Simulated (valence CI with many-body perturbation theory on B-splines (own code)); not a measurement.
# Md XXXIX: calculated level list

Computed by relativistic CI+MBPT: three valence electrons over a frozen Dirac-Fock core [Kr] 4d10 4f14, a basis of 11 s, 11 p, 9 d, 7 f, 5 g, 2 h, 1 i functions for each j, with the one-electron correlation potential Σ1, the two-electron term Σ2, the three-electron term Σ3, Breit, model QED; selected CI, second order for the rest (own B-spline code, finite nucleus).

The last digits are not significant, and no measured levels were compared; by estimate large intervals hold to a few tenths of a per cent, small ones and those within an open d or f shell to about a per cent. The list stops below the first excitations out of the core.

Levels 1 to 7 of 7, with energies above the lowest level, (5s^2 5p1/2) J=1/2. "Leading %" is the weight of the configuration and term that name the level; weights of strongly mixed levels are sums over their largest components and can fall short. In the jj column 3d3/2^4 stands for four electrons in 3d with j = 3/2. Lifetimes count E1, E2, E3, M1 and M2 decay at the calculated energies, and are blank where another channel may lead or the interval is too uncertain; long ones can be off by a factor of two.

| No. | Configuration | Term | J | E (cm⁻¹) | Leading % | Lifetime | Leading jj |
| --- | --- | --- | --- | --- | --- | --- | --- |
| 1 | 5s2 5p | 2P° | 1/2 | 0 | 100 |  | 5s^2 5p1/2 (100 %) |
| 2 | 5s 5p2 | 4P | 1/2 | 702440 | 51 | 23.6 ps | 5s 5p1/2^2 (99 %) |
| 3 | 5s2 5p | 2P° | 3/2 | 1090800 | 100 | 32.7 ns | 5s^2 5p3/2 (100 %) |
| 4 | 5s 5p2 | 4P | 3/2 | 1711600 | 89 | 65.4 ps | 5s 5p1/2 5p3/2 (100 %) |
| 5 | 5s 5p2 | 2D | 5/2 | 1763200 | 62 | 53.4 ps | 5s 5p1/2 5p3/2 (99 %) |
| 6 | 5s 5p2 | 2D | 3/2 | 1828000 | 60 | 1.07 ps | 5s 5p1/2 5p3/2 (97 %) |
| 7 | 5s 5p2 | 2P | 1/2 | 1833900 | 69 | 692 fs | 5s 5p1/2 5p3/2 (99 %) |

The ionisation energy to 5s2 1S_0 of the next ion comes out as 1498.6 eV (NIST: 1480 ± 70 eV (theoretical)). All 7 levels together are meant to be complete up to 2159100 cm⁻¹.

The run behind this needed 73 s on one thread of Arm Neoverse V2. The host was shared, so the time is rough.
